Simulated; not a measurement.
Abstraction of Cl: Ga(CH3)Cl2 + C3H7 → Ga(CH3)Cl + C3H7Cl

Species: Ga(CH3)Cl2, singlet; C3H7 (methylethyl) `C[CH]C`, doublet; Ga(CH3)Cl, doublet; C3H7Cl (2-chloropropane) `CC(C)Cl`, singlet. A radical takes Cl: the energy is the difference in strength between the Ga–Cl bond broken and the C–Cl bond made.

Shapes, held fixed at every level: PBE0-D4/def2-TZVP. Programs: an electronic-structure code. Electronic energies: no zero-point or thermal term.

Task: Estimate ΔE of this reaction.

Result: The highest level, CCSD(T)/def2-TZVPP, gives ΔE = +77.8 kJ/mol; the levels span +70.5 to +91.7. The column of differences is taken from that level and isn't an error. No measured value is set beside it here. Open shells run unrestricted. Relativity is left out for Ga. Outer-core shells of Ga are correlated, in sets that cover them unevenly.

```csv
level,kind,ΔE (kJ/mol),less CCSD(T)/def2-TZVPP
MP2/def2-SVP,perturbation theory,+84.3,+6.5
MP2/def2-TZVPP,perturbation theory,+72.2,-5.6
wB97M-V/def2-TZVPP,range-separated hybrid,+70.5,-7.3
CCSD(T)/def2-SVP,coupled cluster or CI,+86.5,+8.7
CCSD/def2-SVP,coupled cluster or CI,+91.7,+13.9
CCSD/def2-TZVPP,coupled cluster or CI,+83.7,+5.9
CCSD(T)/def2-TZVPP,coupled cluster or CI,+77.8,0.0
```

Cost: 15 timed runs behind this (inputs of 6 to 11 atoms) took 3.1 s to 6.8 min of wall time each (median 16 s), on 2 to 4 threads of Arm Neoverse V1 (where recorded). Some hosts were shared, and the program was a development build.
